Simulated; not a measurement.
Br2Ge, triplet, geometry from GFN2-xTB (the spin is typed, not shown lowest). Base run: BLYP/pcseg-1.

The program was given this input:
Input:
```yaml
crystal:
  periodic: [false, false, false]
  atoms:
    - {symbol: Ge, position_ang: [0.01662620, 0.00626078, 1.00353305]}
    - {symbol: Br, position_ang: [1.08727208, -1.65040649, -0.46661885]}
    - {symbol: Br, position_ang: [-1.10247318, 1.64468236, -0.45089707]}
basis:
  gaussian:
    orbitals: pcseg-1.json
hamiltonian:
  xc: blyp
magnetization: {spin_polarized: true, initial_magnetization: 2}
```
The basis file holds pcseg-1 in the JSON format of the Basis Set Exchange.

The base run was repeated with changes; each row names its change, and settings that it needs were set with it.

| change | ΔE vs base (kcal/mol) | <S^2> |
|---|---|---|
| base | 0.000 | 2.002 |
| charge = 0; multiplicity = 5 | 116.0 | 6.002 |
| charge = 2; multiplicity = 3; reference = restricted open-shell | 525.8 | 2.000 |
| charge = 0; multiplicity = 7; reference = restricted open-shell | 266.5 | 12.000 |
| reference = restricted open-shell | 0.358 | 2.000 |
| charge = -1; multiplicity = 2 | -85.7 | 0.752 |
| charge = -1; multiplicity = 2; reference = restricted open-shell | -85.5 | 0.750 |
| charge = 2; multiplicity = 3 | 525.3 | 2.004 |
| charge = 0; multiplicity = 5; reference = restricted open-shell | 116.5 | 6.000 |
| charge = 1; multiplicity = 2 | 161.8 | 0.752 |
| charge = 0; multiplicity = 7 | 266.1 | 12.001 |
| charge = 1; multiplicity = 2; reference = restricted open-shell | 162.0 | 0.750 |
| charge = 0; multiplicity = 1 | [?] | [?] |
| charge = 1; multiplicity = 4 | [?] | [?] |

Q: Complete the blanks.

A: 
- charge = 0; multiplicity = 1, ΔE vs base (kcal/mol): -58.64
- charge = 0; multiplicity = 1, <S^2>: 0.000
- charge = 1; multiplicity = 4, ΔE vs base (kcal/mol): 234.7
- charge = 1; multiplicity = 4, <S^2>: 3.752

All states are at the same geometry, so the differences are vertical. Another spin state of an ion may lie lower. Anions depend strongly on diffuse functions, and one that lies above the neutral species isn't bound at this level. A row whose <S^2> is well above S(S+1) is a mixture of spin states.
